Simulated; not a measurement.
Species: the americium ion Am48+. Configuration: [Kr] 4d10 5s1 (not the ground configuration). Calculated with a radial shooting solver on a logarithmic mesh with Libxc functionals: Dirac Kohn-Sham, PBE, spin-unpolarised, spherical densities, finite nucleus; Fermi nuclear charge, rms radius 5.9048 fm.

Unscreened Slater integrals over Kohn-Sham orbitals (cm^-1). Large and small components are both included. Empty in this configuration: 5p1/2.

| integral | value |
|---|---|
| F0(5s1/2,5s1/2) | 388190 |
| F0(5s1/2,4d5/2) | 457920 |
| G2(5s1/2,4d5/2) | 54978 |
| F0(5s1/2,4d3/2) | 460740 |
| G2(5s1/2,4d3/2) | 52645 |
| F0(5s1/2,4p3/2) | 456600 |
| G1(5s1/2,4p3/2) | 49754 |
| F0(5s1/2,5p1/2) | 387550 |
| G1(5s1/2,5p1/2) | 262930 |
| F0(4d5/2,4d5/2) | 640350 |
| F2(4d5/2,4d5/2) | 324950 |
| F4(4d5/2,4d5/2) | 221240 |
| F0(4d5/2,4d3/2) | 648650 |
| F2(4d5/2,4d3/2) | 328080 |
| G2(4d5/2,4d3/2) | 325010 |
| G4(4d5/2,4d3/2) | 221410 |
| F0(4d5/2,4p3/2) | 635000 |
| F2(4d5/2,4p3/2) | 322920 |
| G1(4d5/2,4p3/2) | 396810 |
| G3(4d5/2,4p3/2) | 255270 |
| F0(4d5/2,5p1/2) | 457500 |
| G3(4d5/2,5p1/2) | 53188 |
| F0(4d3/2,4d3/2) | 657440 |
| F2(4d3/2,4d3/2) | 332100 |
| F0(4d3/2,4p3/2) | 642940 |
| F2(4d3/2,4p3/2) | 325100 |
| G1(4d3/2,4p3/2) | 392100 |
| G3(4d3/2,4p3/2) | 253320 |
| F0(4d3/2,5p1/2) | 460410 |
| G1(4d3/2,5p1/2) | 50181 |
| F0(4p3/2,4p3/2) | 631860 |
| F2(4p3/2,4p3/2) | 326500 |
| F0(4p3/2,5p1/2) | 456170 |
| G2(4p3/2,5p1/2) | 50260 |
| F0(5p1/2,5p1/2) | 387030 |

The run behind this took 0.13 s on one thread (processor not recorded).
